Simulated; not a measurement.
Coulomb parameter of the 6d shell of neutral darmstadtium in the model configuration [Rn] 5f14 6d7 7s1 7p2, as a second difference U = [E(n + 0.5) + E(n - 0.5) - 2 E(n)] / (0.5)^2 with all orbitals relaxed. "Bare": the charge of the atom changes with n. "Screened": the 7p shell takes up the change at fixed total charge, which measures U(6d,6d) + U(7p,7p) - 2 U(6d,7p). Method: Dirac Kohn-Sham, PBE, spin-unpolarised, spherical densities, finite nucleus; open shells are shared between the two j in proportion to 2j + 1; Fermi nuclear charge, rms radius 6.05 fm (estimated from 0.836 A^(1/3) + 0.57 fm); computed with a radial shooting solver on a logarithmic mesh with Libxc functionals.

| case | configuration | E - E(n) (eV) |
|---|---|---|
| start | [Rn] 5f14 6d7 7s1 7p2 | 0.000 |
| bare +0.5 | [Rn] 5f14 6d7.5 7s1 7p2 | -4.765 |
| bare -0.5 | [Rn] 5f14 6d6.5 7s1 7p2 | 6.883 |
| screened +0.5 | [Rn] 5f14 6d7.5 7s1 7p1.5 | -3.847 |
| screened -0.5 | [Rn] 5f14 6d6.5 7s1 7p2.5 | 4.281 |

U(bare) = 8.469 eV, U(screened by 7p) = 1.734 eV, against the Slater integral F0(6d,6d) = 13.256 eV with frozen orbitals. The step up makes a negative ion, whose loosely bound charge lowers the bare value.

Cost: 5 timed runs behind this needed 0.2 to 0.21 s of wall time each (median 0.2 s), on one thread (processor not recorded).
